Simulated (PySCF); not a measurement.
Isomers C$_{7}$H$_{11}$N:

A. `C=C/C=N/C(C)=C\C`
B. SMILES C=CC(=C)C(=C)CN
C. SMILES C=C/C=C(/C=C)CN

Spectrum 1. ¹H NMR (500 MHz, computed): δ 7.07 (m, 1H), 6.50 (m, 1H), 6.50 (m, 1H), 6.21 (d, 1H), 5.71 (m, 1H), 5.62 (m, 1H), 5.53 (m, 1H), 3.99 (s, 2H), 0.50 (br s, 2H). ¹³C{¹H} NMR (computed): δ 148.4 (C), 146.5 (CH), 140.1 (CH), 139.9 (CH), 126.5 (CH2), 126.3 (CH2), 43.7 (CH2).

Spectrum 2. ¹H NMR (500 MHz, computed): δ 6.65 (m, 1H), 5.76 (br s, 1H), 5.69 (m, 1H), 5.56 (m, 1H), 5.35 (br s, 1H), 5.30 (m, 1H), 5.22 (m, 1H), 3.77 (s, 2H), 0.71 (br s, 2H). ¹³C{¹H} NMR (computed): δ 160.5 (C), 158.9 (C), 145.6 (CH), 125.1 (CH2), 123.5 (CH2), 117.7 (CH2), 52.3 (CH2).

Spectrum 3. ¹H NMR (500 MHz, computed): δ 7.73 (d, 1H), 7.20 (m, 1H), 6.60 (m, 1H), 5.92 (q, 1H), 5.74 (m, 1H), 2.35 (d, 3H), 1.91 (s, 3H). ¹³C{¹H} NMR (computed): δ 150.6 (CH), 147.1 (C), 142.0 (CH), 140.5 (CH), 129.4 (CH2), 19.1 (CH3), 16.5 (CH3).

In vacuum, one computed conformer, no relativistic terms, fast rotation and ring inversion assumed for equivalent nuclei. PBE0/pcSseg-1 with gauge-including orbitals; GFN2-xTB structure; PySCF 2.14.0 with density-fitted response routines.

Chemical shifts δ = σref − σ; ¹H (σ = 31.72 ppm), ¹³C (σ = 186.93 ppm) vs TMS, all at this level. Where no couplings were computed, multiplicities follow the n + 1 count of equivalent neighbours, and m marks all less simple cases (inequivalent or close neighbours, rings, F or P nearby). Shifts are as computed. Against solution values, carbons near 30 ppm lie about +3 ppm off and those near 130 ppm about +5 ppm. Of 1211 compounds with measured shifts, 218 miss one by over three times the rms of a fit or turn the order of signals round; such compounds aren't used in these exercises. OH and NH positions are gas-phase values without hydrogen bonding to other molecules.

Problem. Which spectrum belongs to which compound?

Solution. 1–C, 2–B, 3–A.

- Spectrum 1 (C): 7 ¹³C signals; δC 148.4 is a fully substituted alkene carbon; δC 146.5 is an alkene CH.
- Spectrum 2 (B): 7 ¹³C signals; δC 160.5 is a fully substituted alkene carbon; δC 158.9 is a fully substituted alkene carbon.
- Spectrum 3 (A): 7 ¹³C signals; δC 147.1 is a fully substituted alkene carbon; δC 142.0 is an alkene CH.

Run times: 3 timed runs behind this (PBE0/pcSseg-1 NMR shielding; inputs of 19 atoms) took 27 to 46 s of wall time each, on one thread of Arm Neoverse V1 or Intel Xeon Platinum 8375C. The hosts were shared with other jobs.
